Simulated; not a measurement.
Results of a calculation; reference values are marked as such.
F4+, 5 electrons, occupied as 1s1.5 2s2 2p1 3s0.5 (fractional occupations, a model configuration).

Level of theory: scalar-relativistic Kohn-Sham, OLYP, spin-unpolarised, spherical densities, finite nucleus; Fermi nuclear charge, rms radius 2.8976 fm (a radial shooting solver on a logarithmic mesh with Libxc functionals).

Energy parts (hartree):
| part | energy |
|---|---|
| total | -78.32613 |
| kinetic | 78.35248 |
| electron-nucleus | -170.40899 |
| Hartree | 20.07043 |
| exchange-correlation | -6.34005 |

Orbitals (lengths in bohr, moments of r in powers of bohr; <r^-3> diverges for s and p1/2):
| orbital | occ. | eigenvalue (hartree) | <r^2> | <r^-3> |
|---|---|---|---|---|
| 1s | 1.5 | -30.41688 | 0.03992 | - |
| 2s | 2 | -4.71941 | 0.7522 | - |
| 2p | 1 | -4.10786 | 0.6407 | 16.17 |
| 3s | 0.5 | -1.55876 | 5.231 | - |

The highest occupied level is 3s at -42.416 eV. Summed over all electrons, <r^2> = 4.820 bohr^2, which gives a Langevin (diamagnetic) susceptibility term of -3.82 x 10^-6 cm^3/mol. The electron density at the nucleus is 383.1 e/bohr^3 (large components only). The density falls to 0.001 e/bohr^3 at r = 3.02 bohr.

Timing: the run behind this needed 0.06 s on one thread (processor not recorded).
